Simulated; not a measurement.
The numbers below are computed, except where a source is named.
Polarisability of the radon ion Rn3+, [Hg] 6p3, at imaginary frequency. Level of theory: scalar-relativistic Kohn-Sham, LB94 model potential, spin-polarised, spherical densities, finite nucleus; open shells are filled with parallel spins first (spin-orbit coupling, left out, can overturn this in heavy ions); Fermi nuclear charge, rms radius 5.6915 fm (a radial shooting solver on a logarithmic mesh with Libxc functionals). Response by self-consistent Sternheimer equations with the Hartree and adiabatic LDA kernel, the relativistic mass of each level held fixed and spin-orbit coupling left out.

w (hartree)  alpha1(iw) (bohr^3)
0.00266                    11.00
0.0143                     10.99
0.0360                     10.97
0.0697                     10.90
0.118                      10.73
0.186                      10.37
0.280                      9.689
0.413                      8.558
0.605                      6.967
0.892                      5.137
1.35                       3.429
2.12                       2.073
3.59                       1.075
6.94                      0.4171
17.5                      0.1002

Static values: alpha1 = 11.00 bohr^3 (1.630 angstrom^3; uncoupled 17.89). C6 = 79.59, triple-dipole C9 = 611.8 atomic units. One-pole (London) frequency 4 C6 / (3 alpha1^2) = 0.878 hartree, against 1.516 for minus the highest occupied eigenvalue.

The run behind this took 1.6 s of wall time on one thread (processor not recorded).
